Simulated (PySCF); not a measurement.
## NMR problem set

- GIAO PBE0/pcSseg-1 shieldings
- PBE0-D3(BJ)/def2-SVP structure
- code: PySCF 2.14
- one conformer, averaged over atoms made equivalent by symmetry, fast rotation or ring inversion, non-relativistic, no solvent model

Referencing at the same level of theory: TMS for 1H (31.27 ppm), 13C (184.41 ppm). Splittings of carbon signals by F and P are missing where no couplings were computed. Where no couplings were computed, multiplicities follow the n + 1 count of equivalent neighbours, and m marks all less simple cases (inequivalent or close neighbours, rings, F or P nearby). Shifts are as computed. Against solution values, carbons near 30 ppm lie about +2 ppm off and those near 130 ppm about +5 ppm. Of 1313 compounds with measured shifts, 239 miss one by over three times the rms of a fit or turn the order of signals round; such compounds aren't used in these exercises.

(1) C7H13FO2. 1H NMR (400 MHz, computed): δ 4.96 (m, 2H), 3.45 (q, 2H), 3.43 (s, 3H), 1.83 (s, 3H), 1.33 (t, 3H). 13C{1H} NMR (computed): δ 161.0 (C), 103.7 (C), 81.7 (CH2), 64.9 (CH2), 56.4 (CH3), 16.6 (CH3), 13.0 (CH3). What is it?

(2) C7H14SSi. 1H NMR (400 MHz, computed): δ 4.48 (s, 3H), 2.61 (m, 1H), 2.42 (m, 1H), 2.42 (m, 1H), 2.16 (m, 1H), 1.87 (m, 1H), 1.68 (m, 1H), 1.61 (m, 1H), 1.42 (m, 1H), 1.41 (m, 1H), 1.39 (m, 1H), 1.39 (m, 1H). 13C{1H} NMR (computed): δ 51.5 (CH), 43.3 (CH), 35.9 (CH2), 35.4 (CH2), 34.7 (CH), 34.6 (CH2), 27.0 (CH2). Identify the compound.

(3) C7H14SSi. 1H NMR (600 MHz, computed): δ 4.88 (d, 2H), 2.43 (t, 1H), 2.34 (s, 2H), 1.07 (s, 9H). 13C{1H} NMR (computed): δ 105.1 (CH), 84.8 (C), 47.9 (CH2), 32.4 (C), 30.4 (CH3). What is it?

Answers

(1) `C/C(=C(\OCC)OC)CF`. Rings plus π bonds: 1 (no ring in the answer). 7 carbon signals for 7 carbons: no two carbons are equivalent. Carbon types of the structure: 2 × C, 2 × CH2, 3 × CH3, which accounts for all hydrogens. δC 161.0: alkene carbon bearing oxygen; an sp2 carbon further deshielded by the attached heteroatom. δC 103.7: β carbon of an enol-ether or enamine type C=C; the O or N lone pair pushes π density onto this β carbon and shields it. δC 81.7: allylic sp3 CH2 bonded to F; deshielded by the electronegative neighbour. δC 64.9: sp3 CH2 bonded to O; pulled downfield by the heteroatom.

The shifts were computed for this structure.

(2) SMILES [SiH3]S[C@@H]1C[C@H]2CCC[C@H]21. Rings plus π bonds: 2. 7 carbon signals for 7 carbons: no two carbons are equivalent. Carbon types of the structure: 3 × CH, 4 × CH2, leaving 3 H on heteroatoms. δC 51.5, 34.7: sp3 CH in a ring; aliphatic region, no heteroatom directly attached. δC 43.3: sp3 CH bonded to S. δC 35.9, 35.4, 34.6, 27.0: sp3 CH2 in a ring; a saturated carbon with 2 carbon neighbours and no heteroatom attached. δH 2.16, 1.87, 1.68, 1.61, 1.42, 1.41, 1.39, 1.39: hydrogen on an sp3 CH2 in a ring.

This is the structure that produced the data.

(3) `C#C[SiH2]SCC(C)(C)C`. The formula gives 2 degrees of unsaturation. 5 carbon signals for 7 carbons: some carbons are equivalent by symmetry or fast rotation. Carbon types of the structure: 2 × C, 1 × CH, 1 × CH2, 3 × CH3, leaving 2 H on heteroatoms. δC 105.1: terminal alkyne carbon. δC 84.8: alkyne carbon; sp carbons lie upfield of alkene carbons because the cylindrical π system leaves one tensor component strongly shielded. δC 32.4: quaternary sp3 carbon; aliphatic region, no heteroatom directly attached. δC 30.4: methyl carbon; a saturated carbon with 1 carbon neighbour and no heteroatom attached.

The data come from this structure; uniqueness wasn't tested.

Timing: 3 timed runs behind this (PBE0/pcSseg-1 NMR shielding; inputs of 23 atoms) took 42 to 47 s of wall time each, on one thread of Arm Neoverse V2. The hosts were shared with other jobs, which can slow a run.
